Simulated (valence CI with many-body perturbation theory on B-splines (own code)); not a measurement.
Db98+: what each term of the Hamiltonian does

Computed by valence CI with perturbative core correlation (CI+MBPT): five valence electrons over a frozen Dirac-Fock core [He], radial functions for each j: 9 s, 9 p, 8 d, 6 f, 3 g, 1 h, with the one-electron correlation potential Σ1, the two-electron term Σ2, the three-electron term Σ3, Breit, model QED; selected CI, second order for the rest (own B-spline code, finite nucleus).

No measured spectrum was set against this ion. As an estimate, large intervals hold to a few tenths of a per cent, small ones and those within an open d or f shell to about a per cent. Among the levels kept, up to 1500 cm⁻¹ of a level comes from second order outside the variational space, and about a tenth of that is noise between levels of different J, which matters for small intervals.

Each rung adds one term. CI alone is the Dirac-Coulomb CI over the frozen core; QED comes last and gives the full result, which names the levels. Energies are above (2s^2 2p1/2^2 2p3/2) J=3/2 on the same rung, in eV.

Levels are named by their leading jj configuration (3d3/2^4 stands for four electrons in 3d with j = 3/2), which in mixed levels can hold well under half, so a name can repeat and another be missing. Letters in brackets count levels of one name in rising energy.

```
                          Level  CI alone    Σ1    Σ2    Σ3   Breit     QED   Full
     (2s^2 2p1/2 2p3/2^2) J=3/2      7886  +0.8  +0.2  -0.2   -97.7    -0.6   7789
     (2s^2 2p1/2 2p3/2^2) J=5/2      7932  +0.8  +0.2  -0.3  -127.9    -0.5   7804
     (2s^2 2p1/2 2p3/2^2) J=1/2      7994  +0.8  +0.4  -0.3   -88.7    -0.6   7905
     (2s 2p1/2^2 2p3/2^2) J=5/2      8513   0.0  -0.5  -0.4   -48.9   -64.5   8399
     (2s 2p1/2^2 2p3/2^2) J=1/2      8661   0.0  -0.4  -0.5   -15.1   -64.6   8580
     (2s 2p1/2^2 2p3/2^2) J=3/2      8681   0.0  -0.8  -0.6   -32.4   -64.6   8583
           (2s^2 2p3/2^3) J=3/2     15925  +1.5  +0.4  -0.5  -185.6    -1.8  15739
   (2s 2p1/2 2p3/2^3) J=3/2 [a]     16443  +0.7  -0.1  -0.6  -124.1   -65.4  16253
       (2s 2p1/2 2p3/2^3) J=5/2     16519  +0.7  -0.2  -0.6  -160.5   -65.3  16293
   (2s 2p1/2 2p3/2^3) J=3/2 [b]     16631  +0.7  -0.4  -0.7  -138.9   -65.4  16426
       (2s 2p1/2 2p3/2^3) J=1/2     16616  +0.7  -0.3  -0.7  -123.5   -65.4  16427
        (2p1/2^2 2p3/2^3) J=3/2     17291   0.0  -1.2  -0.9   -59.6  -128.8  17101
        (2s^2 2p1/2^2 3s) J=1/2     17122  +0.2  +0.4  -0.3   -16.5    +8.3  17114
     (2s^2 2p1/2^2 3p1/2) J=1/2     17306   0.0  +0.3  -0.3    +3.8   -10.6  17300
     (2s^2 2p1/2^2 3p3/2) J=3/2     19646  +0.2  +0.1  -0.3   -24.7    -9.9  19611
     (2s^2 2p1/2^2 3d3/2) J=3/2     19783  +0.3  +0.2  -0.3   -24.0   -13.5  19746
     (2s^2 2p1/2^2 3d5/2) J=5/2     20293  +0.3  +0.2  -0.3   -34.7   -12.5  20246
             (2s 2p3/2^4) J=1/2     24564  +1.5  +0.1  -0.7  -207.5   -66.3  24291
(2s^2 2p1/2 2p3/2 3s) J=3/2 [a]     25062  +1.0  +0.4  -0.5  -120.9    +7.7  24949
```

The middle columns are the shifts that each term adds.

Question: How does the ionisation energy move along the ladder, and which term matters most?

Answer: CI alone 35384, + Σ1 35384, + Σ2 35384, + Σ3 35384, + Breit 35348, + QED 35334 eV. The largest step is Breit, -36 eV. NIST lists 35300 ± 500 eV (theoretical).

Run time: the run behind this needed 2.8 min on one thread of Arm Neoverse V1. The host was shared with other jobs.
